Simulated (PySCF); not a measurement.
Someone meant to run MP2/6-31G in PySCF on C4H7, doublet (typed; the unrestricted solution is spin-contaminated), geometry from GFN2-xTB.

PySCF was given this input:
```python
from pyscf import gto, scf, mp

mol = gto.Mole()
mol.atom = '''
C    -0.38714077    1.28432500   -0.48041196
C     0.06120473    0.06753064   -0.01989414
C     1.40333687   -0.23144194    0.05007287
C    -0.94100872   -0.97483743    0.39901241
H    -1.43554038    1.51487088   -0.53332281
H     0.30246758    2.04344053   -0.80321172
H     1.74884422   -1.18306176    0.41087889
H     2.14758416    0.48120134   -0.25652811
H    -1.87315466   -0.51362683    0.71451694
H    -1.15606632   -1.63676268   -0.43971217
H    -0,55248715   -1.57951917    1.21470396
'''
mol.basis = '6-31g'
mol.charge = 0
mol.spin = 1
mol.verbose = 4
mol.build()

mf = scf.UHF(mol)
mf.kernel()

pt = mp.MP2(mf)
pt.kernel()
print('E(MP2) = %.10f' % pt.e_tot)
```

What the program printed (banner, timings and long lists left out):

```
cycle= 20 E= -154.930540076408  delta_E= -0.258  |g|= 0.174  |ddm|= 1.41
cycle= 21 E= -154.926070979423  delta_E= 0.00447  |g|= 0.191  |ddm|= 0.0386
cycle= 22 E= -154.640770484906  delta_E= 0.285  |g|= 0.36  |ddm|= 1.43
cycle= 23 E= -154.660758364101  delta_E= -0.02  |g|= 0.319  |ddm|= 0.103
cycle= 24 E= -154.655928948787  delta_E= 0.00483  |g|= 0.329  |ddm|= 0.04
cycle= 25 E= -154.892948175593  delta_E= -0.237  |g|= 0.285  |ddm|= 1.43
cycle= 26 E= -154.930719107391  delta_E= -0.0378  |g|= 0.168  |ddm|= 0.322
cycle= 27 E= -154.666954626038  delta_E= 0.264  |g|= 0.306  |ddm|= 1.42
cycle= 28 E= -154.65913976996  delta_E= 0.00781  |g|= 0.324  |ddm|= 0.0627
cycle= 29 E= -154.655999102579  delta_E= 0.00314  |g|= 0.33  |ddm|= 0.0449
cycle= 30 E= -154.662432428347  delta_E= -0.00643  |g|= 0.315  |ddm|= 0.0593
cycle= 31 E= -154.65738297612  delta_E= 0.00505  |g|= 0.325  |ddm|= 0.0277
cycle= 32 E= -154.64357729708  delta_E= 0.0138  |g|= 0.354  |ddm|= 0.0632
cycle= 33 E= -154.664943449631  delta_E= -0.0214  |g|= 0.308  |ddm|= 0.116
cycle= 34 E= -154.835842290899  delta_E= -0.171  |g|= 0.393  |ddm|= 1.45
cycle= 35 E= -154.789610485445  delta_E= 0.0462  |g|= 0.464  |ddm|= 0.146
cycle= 36 E= -154.673718280977  delta_E= 0.116  |g|= 0.29  |ddm|= 1.47
cycle= 37 E= -154.67287927841  delta_E= 0.000839  |g|= 0.292  |ddm|= 0.0245
cycle= 38 E= -154.673337279636  delta_E= -0.000458  |g|= 0.291  |ddm|= 0.0196

cycle= 39 E= -155.270269474686  delta_E= -0.597  |g|= 0.146  |ddm|=    1
cycle= 40 E= -155.273695422275  delta_E= -0.00343  |g|= 0.136  |ddm|= 0.03
cycle= 41 E= -155.273576822279  delta_E= 0.000119  |g|= 0.146  |ddm|= 0.0632
cycle= 42 E= -155.274068897596  delta_E= -0.000492  |g|= 0.149  |ddm|= 0.0255
cycle= 43 E= -155.294688047844  delta_E= -0.0206  |g|= 0.0988  |ddm|= 0.466
cycle= 44 E= -155.294879511997  delta_E= -0.000191  |g|= 0.101  |ddm|= 0.0244
cycle= 45 E= -155.299023977102  delta_E= -0.00414  |g|= 0.0813  |ddm|= 0.0615
cycle= 46 E= -155.302247344334  delta_E= -0.00322  |g|= 0.0741  |ddm|= 0.102
cycle= 47 E= -155.309671076547  delta_E= -0.00742  |g|= 0.0151  |ddm|= 0.23
cycle= 48 E= -155.310500003379  delta_E= -0.000829  |g|= 0.00702  |ddm|= 0.0514
cycle= 49 E= -155.310710771796  delta_E= -0.000211  |g|= 0.00198  |ddm|= 0.0343
cycle= 50 E= -155.310717123874  delta_E= -6.35e-06  |g|= 0.000854  |ddm|= 0.00614
SCF not converged.
SCF energy = -155.310717123874 after 50 cycles  <S^2> = 1.9806773  2S+1 = 2.9870904

******** <class 'pyscf.mp.ump2.UMP2'> ********
nocc = (np.int64(16), np.int64(15)), nmo = (50, 50)
Init E(MP2) = -0.300600146082174
cycle = 1  E_corr(MP2) = -0.300607737291557  dE = -7.59120938e-06  norm(t2) = 2.71179e-05
cycle = 2  E_corr(MP2) = -0.300607738303297  dE = -1.01173997e-09  norm(t2) = 3.3387e-09
E(UMP2) = -155.611324862177  E_corr = -0.300607738303297
E(SCS-UMP2) = -155.612913222865  E_corr = -0.302196098990575
E_corr(same-spin) = -0.067538292661594
E_corr(oppo-spin) = -0.233069445641703
E(MP2) = -155.6113248622
```

Problem. What went wrong, and how is it mended?

Solution. A coordinate of atom 11 has a decimal comma. The run doesn't converge: `SCF not converged.`. Mend: use a decimal point.
```diff
 mol.atom = '''
-C    -0.38714077    1.28432500   -0.48041196
-C     0.06120473    0.06753064   -0.01989414
-C     1.40333687   -0.23144194    0.05007287
-C    -0.94100872   -0.97483743    0.39901241
-H    -1.43554038    1.51487088   -0.53332281
-H     0.30246758    2.04344053   -0.80321172
-H     1.74884422   -1.18306176    0.41087889
-H     2.14758416    0.48120134   -0.25652811
-H    -1.87315466   -0.51362683    0.71451694
-H    -1.15606632   -1.63676268   -0.43971217
-H    -0,55248715   -1.57951917    1.21470396
+    C    -0.387141    1.284325   -0.480412
+    C     0.061205    0.067531   -0.019894
+    C     1.403337   -0.231442    0.050073
+    C    -0.941009   -0.974837    0.399012
+    H    -1.435540    1.514871   -0.533323
+    H     0.302468    2.043441   -0.803212
+    H     1.748844   -1.183062    0.410879
+    H     2.147584    0.481201   -0.256528
+    H    -1.873155   -0.513627    0.714517
+    H    -1.156066   -1.636763   -0.439712
+    H    -0.552487   -1.579519    1.214704
 '''
```
The mended run converges to -155.77430 Eh.
